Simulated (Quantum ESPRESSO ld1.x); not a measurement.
Values are calculated unless marked as measured or tabulated.
One sound ld1.x (Quantum ESPRESSO 7.5) input for the protactinium ion Pa2+ gives E = -27302.66 hartree in 35 iterations:

```
 &input
    zed=91.0,
    iswitch=1,
    rel=2,
    dft='BLYP',
    config='[Rn] 5f2 6d1',
    lsmall=.true.,
    prefix='ld1',
    max_out_wfc=37,
    file_charge='ld1.rho',
 /
```

Changed or added lines, one case at a time, and what came of them:

- config='[Pd] 5f2 6d1': refused. The program stops in el_config with "wrong core: Pd": the cores known are He, Ne, Ar, Kr, Xe, Hg and Rn.
- relativistic=1: refused. The program stops in ld1_readin with "reading input namelist": the namelist holds a keyword that &input does not know.
- isic=1 latt=1: refused. The program stops in ld1_readin with "isic and latter correction not allowed": the two corrections exclude each other.
- rmax=5000.0: harmless. The energy moves by less than 1e-5 hartree against the default mesh (-27302.66 hartree).
- config='[Rn] 5f2 6d1 8s1': refused. The program stops in el_config with "wrong main quantum number": the config string takes n from 1 to 7 alone.
- dx=0.002: refused. The program stops in do_mesh with "ndmx is too small": the mesh holds 3500 points at most, so dx, xmin and rmax must fit that.
